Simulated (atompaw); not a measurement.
**iron: PAW (atompaw) pseudisation with PBE, scalar-relativistic reference atom.**

Input for atompaw 4.2.0.5:

```
Fe 26
GGA-PBE scalarrelativistic loggrid 1500 logderivrange -9 5 351
4 4 3 0 0 0
4 1 0
3 2 6
0 0 0
c
c
v
v
c
v
v
v
2
1.50 1.10 1.20 1.30
n
n
y
0.8
n
custom polynom vanderbiltortho sinc
bessel
1.20
1.50
1.30
1.50
1.50
1.50
PWSCFOUT
UPFDX 0.0125d0 UPFXMIN -7.d0 UPFZMESH 26.d0
END
```

Command:

```bash
atompaw < Fe.input > Fe.log
```

Resulting log (summary file):

```
Completed calculations for Fe (AE)

 Exchange-correlation type: GGA, Perdew-Burke-Ernzerhof

 Radial integration grid is logarithmic
 r0 =   3.1899155E-04 h =   8.2937802E-03   n =      1500 rmax =   8.0000000E+01

 Scalar relativistic calculation

 AEatom converged in  44 iterations
   nz     =  26.00
   delta  =       8.348719694092E-17

 All Electron Orbital energies:
  n  l      occupancy      energy
  1  0      2.0000000E+00 -5.1441148E+02
  2  0      2.0000000E+00 -6.0248777E+01
  3  0      2.0000000E+00 -6.9101824E+00
  4  0      2.0000000E+00 -3.8896491E-01
  2  1      6.0000000E+00 -5.1335400E+01
  3  1      6.0000000E+00 -4.4130689E+00
  4  1      0.0000000E+00 -9.7406448E-02
  3  2      6.0000000E+00 -5.5160240E-01

 Total energy
   Total                    :    -2544.89956651173588

 ---
 Completed calculations for Fe (SC)

 Exchange-correlation type: GGA, Perdew-Burke-Ernzerhof

 Radial integration grid is logarithmic
 r0 =   3.1899155E-04 h =   8.2937802E-03   n =      1500 rmax =   8.0000000E+01

 Scalar relativistic calculation

 SCatom converged in   2 iterations
   nz     =  26.00
   delta  =       1.089726789127E-17

 Valence Electron Orbital energies:
  n  l      occupancy      energy
   3  0      2.0000000E+00 -6.9101824E+00
   4  0      2.0000000E+00 -3.8896491E-01
   3  1      6.0000000E+00 -4.4130689E+00
   4  1      0.0000000E+00 -9.7406448E-02
   3  2      6.0000000E+00 -5.5160240E-01

 Total energy
   Total                    :    -2544.89956651219063
   Valence                  :     -328.60271699223858

 PAW parameters:
       lmax =            2
         rc =    1.5054592805377087
        irc =         1021
   rc_shape =    1.1075518583890613
    rc_vloc =    1.2033541374284615
    rc_core =    1.3074408448104506
   Vloc: truncated form - Vps(r)=A.sin(qr)/r for r<rc
   Projector type: polynomial pseudization + Vanderbilt ortho.
   Sinc^2 compensation charge shape zeroed at   1.1076E+00

 Number of basis functions     6
 No.   n  nodes  l      Energy         Cp coeff         Occ
  1    3    2    0   -0.6910182E+01 -0.6274692E-01  0.2000000E+01
  2    4    3    0   -0.3889649E+00  0.2063015E+02  0.2000000E+01
  3    3    1    1   -0.4413069E+01  0.6433488E+00  0.6000000E+01
  4    4    2    1   -0.9740645E-01  0.8087843E+02  0.0000000E+00
  5    3    0    2   -0.5516024E+00  0.3181008E+03  0.6000000E+01
  6  999    1    2    0.8000000E+00  0.9007582E+00  0.0000000E+00

 Eigenvalues of overlap operator (in the basis of projectors):
    1        1.71289491E-02
    2        6.07244084E-01
    3        1.21104482E+00
    4        9.36888510E+01
    5        1.36499004E+03
    6        1.79884008E+03

 Orbital leakage outside PAW augmentation regions
   orb  is_core?  %out_of_sphere
   1 0    T           0.00
   2 0    T           0.00
   3 0    F           2.76
   4 0    F          94.00
   2 1    T           0.00
   3 1    F           5.16
   4 1    F          98.16
   3 2    F          22.29

 Summary of PAW energies
   Total valence energy     :   -328.60297635303834
   Smooth energy            :    146.87725399154229
   One center               :   -475.48023034458066
   Smooth kinetic           :     65.96796189950568
   Vloc energy              :     36.37577839219677
   Smooth exch-corr         :    -17.80545750632388
   One-center xc            :    -93.28127890074612
```

The run took about 8.3 s on one core of a shared server CPU.
